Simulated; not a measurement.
Ideal-gas functions of `[OH][V]([OH])([OH])=[S]` at 600 K and 1 bar, from a frequency run at PBE0-D4/def2-TZVP.

Molar mass 134.03 g/mol, point group Cs (symmetry number 1), electronic degeneracy 1, moments of inertia 145.929, 212.044, 212.783 u Å². Harmonic wavenumbers (cm⁻¹, unscaled): 194, 210, 215, 239, 256, 296, 308, 342, 585, 602, 642, 677, 775, 790, 808, 3840, 3891, 3894.

Use S(trans) = R[1.5 ln M + 2.5 ln T − 1.1517]; rotational temperatures θ = 24.2544 K / I; S(rot) = R[ln(√π/σ · √(T³/θAθBθC)) + 1.5]; for each mode x = 1.438777 ν̃/T, S = R[x/(eˣ − 1) − ln(1 − e⁻ˣ)] and H = RT x/(eˣ − 1); 1 cm⁻¹ = 0.0119627 kJ/mol; R = 8.31446 J/(mol·K).

**Question.** By hand: the entropy, in J/(mol·K).

**Answer.** Translation 184.5. Rotation: θ = 0.1662, 0.1144, 0.114 K, giving 122.5. Vibration, mode by mode: 14.75, 14.11, 13.91, 13.06, 12.50, 11.34, 11.02, 10.19, 6.15, 5.95, 5.50, 5.14, 4.26, 4.14, 4.00, 0.01, 0.01, 0.01, in all 136.1. Electronic 0.0. Sum 443.1 J/(mol·K).

**Question.** By hand: H − E and G − E in kJ/mol, counted from the electronic energy.

**Answer.** Zero-point energy ½ × 18564 × 0.0119627 = 111.0; thermal vibration 42.5; translation, rotation and pV give 4 RT = 20.0. H − E = 173.5 kJ/mol, and G − E = 173.5 − 600 × 443.1/1000 = -92.4 kJ/mol.

Vibration gives 31 % of the entropy. The sum counts one conformer and one mirror image; others add a mixing term.

Wall times of runs on this molecule (8 atoms): PBE0-D4/def2-TZVP relaxation, 1.7 min; PBE0-D4/def2-TZVP vibrational analysis, 5.7 min. They ran on 4 threads (processor not recorded). The program was a development build.
